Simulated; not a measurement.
Coupled-cluster diagnostics for [In(NMe2)H3]- (C₂H₉InN⁻).

Geometry of the singlet (PBE0-D4/def2-SVPD):

Cartesian coordinates in Å:
```
In -0.6495 0.8609 1.5705
N -0.2729 0.0187 -0.3908
C -0.2643 -1.4039 -0.4815
C 0.8045 0.5880 -1.1302
H -0.3565 -1.7546 -1.5379
H -1.1080 -1.8395 0.0789
H 0.6695 -1.8865 -0.0879
H 0.7850 1.6889 -1.0707
H 1.8228 0.2633 -0.7875
H 0.7558 0.3174 -2.2128
H -2.1387 0.0704 2.1360
H -0.8017 2.6123 1.3030
H 0.7540 0.4645 2.6108
```

In the def2 sets In takes a core potential; there is no spin–orbit coupling. Correlated methods freeze 7 core orbitals; core or outer-core shells of In are correlated, in sets that lack core-valence functions.

Q: Estimate the CCSD(T) correlation energy, the shares of MP2 and (T), T1 and the reference's ⟨S²⟩ for: charge -1, singlet, own geometry in def2-SVPD; and the rough time on 4 threads of Arm Neoverse V1 on a shared host.

A: 
```tsv
state	basis	correlation (eV)	MP2 share (%)	(T) share (%)	T1	⟨S²⟩ (pure)	wall time
charge -1, singlet, own geometry	def2-SVPD	-19.326	88.3	3.3	0.012	0.00 (0.00)	56 s
```
Customary marks for T1 are 0.02 (closed shells), 0.045 (open shells) and about 0.05 (3d metals). T1 stays under 0.02 throughout.
